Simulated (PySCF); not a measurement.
## Levels of Rn⁵⁵⁺ from EOM-EA-GCCSD

Reference: closed-shell Rn⁵⁶⁺, [Ar] 3d10 4s2; one electron is added. Calculated with PySCF 2.14, two-component X2C-1e with screened spin-orbit coupling, an even-tempered Gaussian basis (18 s from 4 bohr⁻², ratio 2.6; 15 p from 5.2 bohr⁻², ratio 2.6; 10 d from 5.2 bohr⁻², ratio 2.6; 6 f from 5.3 bohr⁻², ratio 2.8); frozen [Ar]; the 90 highest virtual spinors dropped; of the others 68 kept and the rest restored at second order. No Breit or QED terms. Binding energies in eV.

```tsv
level	Koopmans
4p1/2	3510.8
4p3/2	3289.8
```

Q: How does correlation move these levels?

A: 4p1/2: second order 3512.4, EOM-CCSD 3512.1; 4p3/2: second order 3291.9, EOM-CCSD 3291.8.

For comparison, the ionisation energy of Rn⁵⁵⁺ is 3510 ± 5 eV (theoretical estimate listed by NIST; NIST Atomic Spectra Database, ionization energies).

Time and hardware: the PySCF run behind this took 18 s on one thread of Arm Neoverse N1. The host was shared with other jobs. Work shared with other runs, such as the integrals, isn't counted.
